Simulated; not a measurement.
`C[O][Al]([CH3])[Cl]` → `[CH3][AlH][Cl]` + `C=O`  (β-hydride elimination)

Computed with an electronic-structure code on PBE0-D4/def2-TZVP structures; ΔE is electronic, products minus reactants. CBS: MP2 limit from def2 TZ/QZ plus the TZ coupled-cluster correction, frozen cores. This one scheme is used for every species. DFT in def2-TZVPP. One conformer a species, not always the lowest.

| level | ΔE (eV) |
| --- | --- |
| r2SCAN-D4 | 2.66 |
| r2SCAN0-D4 | 2.74 |
| PBE-QIDH | 2.69 |
| BLYP | 2.22 |
| r2SCAN | 2.63 |
| MP2/def2-SVP | 2.46 |
| SCS-MP2/def2-TZVPP | 2.51 |
| HF/CBS(def2) | 2.34 |

What does CCSD(T)/CBS give? (An estimate is asked.)

The calculation gave: +2.58 eV. The listed levels differ from it by 0.08, 0.16, 0.11, -0.36, 0.05, -0.12, -0.07, -0.24 eV.

Largest T1 diagnostic among the species: 0.015.

At CCSD(T), def2-SVP lies −0.25 eV from the extrapolated value and def2-TZVPP −0.06 eV. The D4 term adds +0.12 eV with B3LYP and +0.07 eV with PBE0; it sums over pairs of atoms, weighted by their polarisabilities, and B3LYP, whose exchange is more repulsive, gets the larger term. From PBE to PBE0 (25 % exact exchange), in def2-TZVPP and without D4, ΔE moves by +0.14 eV.

CCSD(T)/CBS has its own doubt, a few kJ/mol and more with outer-core shells, so smaller differences from it don't rank the levels.

B3LYP here is the variant with VWN-RPA as its local correlation; programs differ in this.

Wall times of runs on species here (4 to 11 atoms): CCSD(T)/def2-SVP single point (3 runs), 0.3 to 7.5 s each; r2SCAN-D4/def2-TZVPP single point (3 runs), 0.75 to 8 s each; PBE0-D4/def2-TZVP relaxation (3 runs), 4.1 s to 3 min each; PBE0-D4/def2-TZVP vibrational analysis (3 runs), 4 s to 4.3 min each. They ran on 2 to 4 threads of Arm Neoverse N1 (where recorded). Some hosts were shared, and the program was a development build.
